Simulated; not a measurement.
Reactions of C₂H₆Cl₂Si (`C[Si](C)(Cl)Cl`).

Isolated molecules relaxed with PBE0-D4/def2-TZVP; ΔE leaves out vibrations. CBS: MP2 limit from def2 TZ/QZ plus the TZ coupled-cluster correction, frozen cores. This one scheme is used for every species. Functionals use def2-TZVPP. def2 core potentials past Kr. For Nb outer-core shells are correlated without core-valence functions, which leaves a few kJ/mol of doubt a bond. One conformer a species, not always the lowest.

| reaction | B2PLYP (kcal/mol) | HF/CBS(def2) (kcal/mol) |
| --- | --- | --- |
| `C[Si](C)(Cl)Cl` + `[NH2][Nb](=[O])([OH])[Cl]` → `C[Si](C)(O)Cl` + `[NH2][Nb](=[O])([Cl])[Cl]` | -11.0 | -11.7 |
| `C[Si](C)(Cl)Cl` + `O[SiH](F)O[SiH2]Cl` → `CO[SiH](F)O[SiH2]Cl` + `C[SiH](Cl)Cl` | 26.2 | 22.6 |
| `C[Si](C)(Cl)Cl` + `C[NH][AlH][F]` → `C[N](C)[AlH][F]` + `C[SiH](Cl)Cl` | 19.3 | 18.6 |
| `C[Si](C)(Cl)Cl` + `NC[SiH2]O` → `CO[SiH2]CN` + `C[SiH](Cl)Cl` | 25.9 | 22.3 |
| `C[Si](C)(Cl)Cl` + CH₃OH → ethanol + `C[SiH](Cl)Cl` | 9.7 | 8.2 |
| `C[Si](C)(Cl)Cl` + H₂S → `C[Si](C)(S)Cl` + HCl | 10.7 | 12.8 |

Q: Give the CCSD(T)/CBS values in the same order. (An estimate is asked.)

A: The calculation gave: -10.4, 27.7, 20.0, 27.5, 10.3, 10.0 kcal/mol.

Largest T1 diagnostic: 0.022, for `[NH2][Nb](=[O])([OH])[Cl]`.

Wall times of runs on species here (2 to 14 atoms): PBE0-D4/def2-TZVPP single point (16 runs), 0.2 to 5.5 s each on 2 to 4 threads, plus one NVIDIA H100 GPU for one of the runs; PBE0-D4/def2-TZVP vibrational analysis (14 runs), 1.5 s to 3.4 min each on 2 to 4 threads. They ran on various AMD EPYC, Arm Neoverse and Intel Xeon processors (where recorded). Some hosts and some GPUs were shared, and the program was a development build.
